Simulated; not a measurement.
Problem. Spin polarisation of the 5f1 shell in Th2+. Start: [Rn] 5f(up 0.5, down 0.5) 6d(up 0.5, down 0.5); electrons of 5f are moved from spin down to spin up, other shells keep equal spins. Method: non-relativistic Kohn-Sham, r2SCAN, spin-polarised, spherical densities, point nucleus; meta-GGA in the generalised Kohn-Sham scheme; computed with a radial shooting solver on a logarithmic mesh with Libxc functionals. Estimate the energy gained and the exchange splitting at a moment of 1 Bohr magnetons.

Solution. At moment 1 the spin-polarisation energy is -0.203 eV and the 5f exchange splitting 0.811 eV, that is 0.811 eV per Bohr magneton; E = -I m^2/4 would give I = 0.811 eV.

Cost: two timed runs behind this took 0.33 s of wall time each, on one thread (processor not recorded).
